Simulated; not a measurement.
PBE against PBE0 for [SnCl2]+, multiplicity 2. Each level is taken at its own relaxed geometries (where no basis is named, def2-TZVP with def2 ECPs; DFT functionals carry a dispersion term only where D3 is named).

The structure compared is the lowest at PBE0 among those that both levels reach and that pass the checks made (modes over 15 cm⁻¹, clear bonding, no singlet with degenerate open orbitals and, where defined, T1 under 0.022 for singlets or 0.03 for open shells and <S²> within 0.1 of the pure value). Its geometry at PBE0:

```xyz
3

Sn     0.1263    -0.0710     0.7437
Cl     1.1757     1.5633    -0.4363
Cl    -1.3019    -1.4923    -0.3073
```
Charge +1, spin multiplicity 2.

```json
[
 {"quantity": "mean Cl–Sn bond (Å)", "PBE": "2.308", "PBE0": "2.273", "PBE − PBE0": "+0.036"},
 {"quantity": "highest mode (cm⁻¹)", "PBE": "369", "PBE0": "401", "PBE − PBE0": "-31"},
 {"quantity": "harmonic zero-point energy (kcal/mol)", "PBE": "1.13", "PBE0": "1.23", "PBE − PBE0": "-0.10"}
]
```

The ab initio and DFT runs are unrestricted. Only some starts were tried; other isomers or loose complexes may lie lower. Modes are matched by rank, not by symmetry. 

PBE0 is itself an approximate functional, so these are differences between two approximations. Differences are taken before rounding.
Like structures have the same bonds, angles within 12° and torsions within 30°; open shells and d-metal species must also agree within 0.045 Å and 12 % in the top mode, and such a diatomic may not be both longer by over 0.015 Å and stiffer by over 3 % at one level, to screen out the grossest mismatches of electronic state.
Spin–orbit coupling is left out, which matters for heavy atoms.
Bonds are judged by distance (1.2 times the sum of covalent radii, 1.32 for bridging hydrogen, 1.5 where pieces are held stiffly; atoms across a flat four-ring of two O, N, S or halogen bridges, and doubly bridged s-block atoms, are not joined).
